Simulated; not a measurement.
Computed with an electronic-structure code on PBE0-D4/def2-TZVP structures; ΔE is electronic, products minus reactants. CBS: MP2 limit from def2 TZ/QZ plus the TZ coupled-cluster correction, frozen cores. Functionals use def2-TZVPP. Elements past krypton have def2 core potentials. For Sn outer-core shells are correlated without core-valence functions, which leaves a few kJ/mol of doubt a bond. Each species was taken in one conformer, which may not be the lowest.

`NC[SiH](N)O` + `CC[O][SnH3]` → `N[SiH](O)[SnH3]` + `CCOCN`  (formal exchange of groups at the Si–C bond)

`NC[SiH](N)O`:

```xyz
13

N    -1.152    1.165    0.716
C    -0.842   -0.255    0.889
Si    0.650   -0.636   -0.173
N     0.409   -0.293   -1.832
O     1.811    0.349    0.474
H    -1.970    1.432    1.249
H    -0.380    1.728    1.050
H    -0.678   -0.567    1.932
H    -1.679   -0.852    0.509
H     1.051   -2.069   -0.106
H    -0.160    0.494   -2.101
H     0.381   -1.033   -2.512
H     2.559    0.536   -0.096
```

`CC[O][SnH3]`:

Cartesian coordinates in Å:
```
C 1.357 -0.140 -1.488
C 0.533 0.372 -0.330
O -0.400 -0.614 0.042
Sn -1.627 -0.249 1.536
H 0.713 -0.372 -2.339
H 2.091 0.607 -1.801
H 1.887 -1.051 -1.203
H 0.025 1.305 -0.624
H 1.198 0.625 0.511
H -0.674 0.032 2.926
H -2.570 -1.657 1.642
H -2.533 1.142 1.127
```

`N[SiH](O)[SnH3]`:

```xyz
11

N    -1.886   -0.336    0.085
Si   -0.481    0.329   -0.611
O    -0.070   -0.452   -2.011
Sn    1.430    0.120    1.098
H    -2.797   -0.101   -0.277
H    -1.880   -1.253    0.499
H    -0.796    1.754   -0.907
H     0.770   -0.231   -2.417
H     1.397    1.365    2.268
H     2.966    0.178    0.339
H     1.345   -1.372    1.933
```

`CCOCN`:

Z-matrix (Å, degrees):
```
C
C 1 1.507
H 1 1.092 2 110.6
H 1 1.092 2 110.5 3 -120.1
H 1 1.092 2 110.6 3 119.9
O 2 1.406 1 109.0 3 -60.0
H 2 1.102 1 110.4 3 179.0
H 2 1.102 1 110.4 3 61.0
C 6 1.416 2 112.6 1 180.0
N 9 1.419 6 112.1 2 180.0
H 9 1.099 6 109.2 2 58.9
H 9 1.099 6 109.2 2 -58.9
H 10 1.012 9 110.9 6 59.9
H 10 1.012 9 110.8 6 -59.9
```

```csv
species,PBE energy (Eh)
`NC[SiH](N)O`,-516.90808
`CC[O][SnH3]`,-370.38582
`N[SiH](O)[SnH3]`,-637.79891
`CCOCN`,-249.48718
```

Work out ΔE.

ΔE = (-637.79891) + (-249.48718) − (-516.90808) − (-370.38582) = 0.00781 Eh = +4.9 kcal/mol. CCSD(T)/CBS gives +10.2 kcal/mol.

Largest T1 diagnostic among the species: 0.013.

The D4 term adds +1.0 kcal/mol with B3LYP and +0.5 kcal/mol with PBE0; it sums over pairs of atoms, weighted by their polarisabilities, and B3LYP, whose exchange is more repulsive, gets the larger term.

B3LYP here is the variant with VWN-RPA as its local correlation; programs differ in this.

Wall times of runs on species here (11 to 14 atoms): PBE0-D4/def2-TZVPP single point (4 runs), 2.7 to 4.1 s each; PBE0-D4/def2-TZVP relaxation (4 runs), 19 to 59 s each; PBE0-D4/def2-TZVP vibrational analysis, 2.9 min; CCSD(T)/def2-TZVPP single point (4 runs), 3.2 to 5 min each. They ran on 4 threads of Arm Neoverse V1 or Arm Neoverse V2. The hosts were shared with other jobs. The program was a development build.
